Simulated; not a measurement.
The same carbene extrusion along the group Mg, Zn, Cd.

Gas-phase electronic energies from the program, PBE0-D4/def2-TZVP geometries. CCSD(T)/CBS is the MP2 limit (def2-TZVPP, def2-QZVPP) plus CCSD(T) − MP2 in def2-TZVPP, frozen cores. This one scheme is used for every species. DFT in def2-TZVPP. Triplets are unrestricted, without spin–orbit coupling. Elements past krypton have def2 core potentials. For Cd, Mg outer-core shells are correlated without core-valence functions, which leaves a few kJ/mol of doubt a bond. Scalar relativity is left out up to krypton. Each species was taken in one conformer, which may not be the lowest.

```
                                                   reaction  B97M-V (eV)  LDA (SPW92) (eV)  PBE0-D4 (eV)
`C[CH](C)[Mg][NH2]` → `[CH2]` (triplet) + `C[CH2][Mg][NH2]`         4.38              5.17          4.36
`C[CH](C)[Zn][NH2]` → `[CH2]` (triplet) + `C[CH2][Zn][NH2]`         4.42              5.19          4.39
`C[CH](C)[Cd][NH2]` → `[CH2]` (triplet) + `C[CH2][Cd][NH2]`         4.44              5.21          4.40
```

Question: Give the CCSD(T)/CBS values in the same order. (Best estimate.)

Answer: Computed: 4.40, 4.42, 4.44 eV.

Largest T1 diagnostic: 0.014, for `C[CH2][Zn][NH2]`.

Wall times of runs on species here (3 to 14 atoms): PBE0-D4/def2-TZVPP single point (7 runs), 0.5 to 15 s each; PBE0-D4/def2-TZVP vibrational analysis (6 runs), 1.9 s to 5.1 min each. They ran on 2 to 4 threads of various AMD EPYC, Arm Neoverse and Intel Xeon processors (where recorded). Some hosts were shared, and the program was a development build.
